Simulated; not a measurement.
Input (RPA@PBE/cc-pVQZ):

Input:
```yaml
crystal:
  periodic: [false, false, false]
  atoms:
    - {symbol: C, position_ang: [-2.18910078, 0.36274567, -0.13749745]}
    - {symbol: C, position_ang: [-0.85669185, -0.17408258, 0.19336649]}
    - {symbol: O, position_ang: [0.20280012, 0.60195138, -0.20872666]}
    - {symbol: C, position_ang: [1.46079626, 0.11001104, -0.09343908]}
    - {symbol: O, position_ang: [1.74930725, -0.97526355, 0.32005058]}
    - {symbol: H, position_ang: [-2.38110981, 0.35651994, -1.22010480]}
    - {symbol: H, position_ang: [-2.96252823, -0.23797715, 0.34043826]}
    - {symbol: H, position_ang: [-2.29666517, 1.39838329, 0.19785954]}
    - {symbol: H, position_ang: [-0.63268146, -1.19496681, 0.45831838]}
    - {symbol: H, position_ang: [2.16610394, 0.87249321, -0.44168239]}
basis:
  gaussian:
    orbitals: cc-pVQZ
hamiltonian:
  xc: pbe
magnetization: {spin_polarized: true, initial_magnetization: 1}
correlation: {method: rpa, electrons: outside_noble_gas}
```

Output:

```
Functional definition: PBE
integrals: 2.78 GiB planned
2521 factors; integrals over basis functions are off by at most 9.9e-4 eV
mean field: 4.18 GiB planned
mean field evaluation 1: about -7268.9480 eV, gradient 5.3e1 eV
mean field evaluation 2: about -7268.9442 eV, gradient 5.3e1 eV
mean field evaluation 4: about -7276.9808 eV, gradient 2.9e1 eV
mean field evaluation 8: about -7279.9440 eV, gradient 2.2e-1 eV
mean field evaluation 16: about -7279.9442 eV, gradient 3.0e-4 eV
mean field -7279.94419893 eV, -267.5330147872 hartree, gradient 7.4e-6 eV, S^2 0.753551; 0 other end points of the search recorded, 0 dependent functions left out
5 core orbitals not correlated
reference -7245.01740799 eV, -266.2494788944 hartree; 15, 14 occupied and 405, 406 virtual orbitals, 2521 factors
Total energy: -7289.21724906 eV, -267.8737930941 hartree
```

It need not be the lowest isomer of its formula.
